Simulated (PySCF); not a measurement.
How methods differ on the ionisation energy of Cf⁷⁰⁺

Cf⁷⁰⁺ [Ar] 3d10 → Cf⁷¹⁺ [Ar] 3d9 [3d3/2^4 3d5/2^5, M_J = 5/2], as a difference of total energies. Computed with PySCF 2.14 in an even-tempered Gaussian basis (15 s from 25 bohr⁻², ratio 2.8; 13 p from 33 bohr⁻², ratio 2.8; 8 d from 33 bohr⁻², ratio 2.8; 3 f from 120 bohr⁻², ratio 3), with the two-component X2C-1e Hamiltonian. Correlated levels: [Ne] frozen; the 70 highest virtual spinors dropped. "Screened" scales the spin-orbit matrix elements by Boettger's factors to mimic the two-electron term; Breit and QED terms are absent.

| method | ionisation energy (eV) |
| --- | --- |
| GHF (spin-free) | 8835.1 |
| GMP2 (spin-free) | 8836.5 |
| GHF (screened spin-orbit) | 8730.4 |
| GMP2 (screened spin-orbit) | 8731.9 |

Breit and QED terms and the two-electron picture change are absent.

The spin-free rows lack the spin-orbit shift.

For comparison: 8730 ± 60 eV (theoretical estimate listed by NIST; NIST Atomic Spectra Database, ionization energies).
